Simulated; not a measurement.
Total energies of C$_{2}$H$_{7}$AlClN.

Cartesian coordinates in Å:
```
N 1.0802 -1.1047 0.1517
C 1.4043 0.3516 0.4786
Al -0.5053 0.0323 0.6405
C -1.6468 0.4722 -0.9044
Cl -2.2630 2.1046 -0.4067
H 1.4758 -1.7605 0.8113
H 1.3454 -1.3841 -0.7825
H 2.0939 0.4162 1.3161
H 1.8280 0.8454 -0.3928
H -1.1364 -0.4391 2.0147
H -1.1476 0.6148 -1.8633
H -2.5285 -0.1486 -1.0631
```

The species carries charge 0 and has multiplicity 1. The bonds changed during the relaxation, so this is another structure than the one it started from. All single points use the PBE0-D4/def2-TZVP geometry. It is one conformer, not always the lowest. Basis def2-TZVPP, the Gaussian-basis code of the program.

RPA on PBE orbitals: Hartree–Fock energy of these orbitals -835.69095 Eh, correlation -1.40273 Eh (frozen core).

```json
{"functional": "LDA (SPW92)", "energy without D4 (Eh)": "-834.12629", "D4 term (kJ/mol)": "–"}
{"functional": "PBE", "energy without D4 (Eh)": "-837.37204", "D4 term (kJ/mol)": "-24.3"}
{"functional": "revPBE", "energy without D4 (Eh)": "-837.69799", "D4 term (kJ/mol)": "-72.0"}
{"functional": "BLYP", "energy without D4 (Eh)": "-837.81013", "D4 term (kJ/mol)": "-52.7"}
{"functional": "r2SCAN", "energy without D4 (Eh)": "-837.74063", "D4 term (kJ/mol)": "-6.2"}
{"functional": "B97M-V", "energy without D4 (Eh)": "-837.69616", "D4 term (kJ/mol)": "–"}
{"functional": "PBE0", "energy without D4 (Eh)": "-837.45043", "D4 term (kJ/mol)": "-20.6"}
{"functional": "B3LYP", "energy without D4 (Eh)": "-837.92334", "D4 term (kJ/mol)": "-39.0"}
{"functional": "r2SCANh", "energy without D4 (Eh)": "-837.73158", "D4 term (kJ/mol)": "-6.6"}
{"functional": "r2SCAN0", "energy without D4 (Eh)": "-837.71904", "D4 term (kJ/mol)": "-7.2"}
{"functional": "HSE06 (plane-wave form)", "energy without D4 (Eh)": "-837.42871", "D4 term (kJ/mol)": "-19.3"}
{"functional": "BHLYP", "energy without D4 (Eh)": "-837.79439", "D4 term (kJ/mol)": "-30.5"}
{"functional": "CAM-B3LYP", "energy without D4 (Eh)": "-837.82650", "D4 term (kJ/mol)": "-21.0"}
{"functional": "LC-ωPBE", "energy without D4 (Eh)": "-837.59118", "D4 term (kJ/mol)": "–"}
{"functional": "ωB97X-V", "energy without D4 (Eh)": "-837.73302", "D4 term (kJ/mol)": "–"}
{"functional": "ωB97M-V", "energy without D4 (Eh)": "-837.77167", "D4 term (kJ/mol)": "–"}
{"functional": "B2PLYP", "energy without D4 (Eh)": "-837.51066", "D4 term (kJ/mol)": "–"}
{"functional": "PBE-QIDH", "energy without D4 (Eh)": "-837.26084", "D4 term (kJ/mol)": "–"}
```

B3LYP takes the VWN-RPA correlation (the form of Gaussian; ORCA's B3LYP/G). HSE06 is the plane-wave form, built on full-range PBE exchange. The double hybrids freeze the cores in their second-order part.

LC-ωPBE has ω = 0.4 bohr⁻¹.

Wall times of runs on this molecule (12 atoms): LC-wPBE/def2-TZVPP single point, 2.5 s; PBE0-D4/def2-TZVPP single point, 3 s; wB97X-V/def2-TZVPP single point, 8 s; wB97M-V/def2-TZVPP single point, 11 s; PBE0-D4/def2-TZVP relaxation, 33 s; PBE0-D4/def2-TZVP vibrational analysis, 2.5 min. They ran on 4 threads of Arm Neoverse V2. The hosts were shared with other jobs. The program was a development build.
